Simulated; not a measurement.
Values are calculated unless marked as measured or tabulated.
Kinetic energies: the exact non-interacting value of the Kohn-Sham orbitals and orbital-free approximations, in hartree. Species: Rn [Rn]; Tc [Kr] 4d5 5s2; Sb3+ [Kr] 4d10 5s2. Code: a radial shooting solver on a logarithmic mesh with Libxc functionals. Model: non-relativistic Kohn-Sham, r2SCAN, spin-polarised, spherical densities, point nucleus; meta-GGA in the generalised Kohn-Sham scheme. Every spin shell is full or empty, so the densities are truly spherical. Functionals are evaluated on that one density, not self-consistently.

[
 {"functional": "exact", "Rn": "21866.5", "Tc": "4204.96", "Sb3+": "6311.81"},
 {"functional": "Thomas-Fermi", "Rn": "20885", "Tc": "3972.9", "Sb3+": "5980.4"},
 {"functional": "von Weizsacker", "Rn": "7556.4", "Tc": "1838.6", "Sb3+": "2608.6"},
 {"functional": "TF + vW/5", "Rn": "22396", "Tc": "4340.6", "Sb3+": "6502.1"},
 {"functional": "APBEK", "Rn": "21881", "Tc": "4211.6", "Sb3+": "6320.4"},
 {"functional": "revAPBEK", "Rn": "21910", "Tc": "4219.7", "Sb3+": "6331.6"},
 {"functional": "Perdew 92", "Rn": "21726", "Tc": "4177.6", "Sb3+": "6270.8"},
 {"functional": "Thakkar", "Rn": "21697", "Tc": "4184.3", "Sb3+": "6276.3"},
 {"functional": "LKT", "Rn": "25258", "Tc": "5062.3", "Sb3+": "7516.4"},
 {"functional": "PG1", "Rn": "24509", "Tc": "4880.5", "Sb3+": "7258.2"},
 {"functional": "DePristo-Kress", "Rn": "21828", "Tc": "4202.9", "Sb3+": "6306.7"}
]

Time and hardware: 3 timed runs behind this took 0.3 to 0.38 s of wall time each, on one thread (processor not recorded).
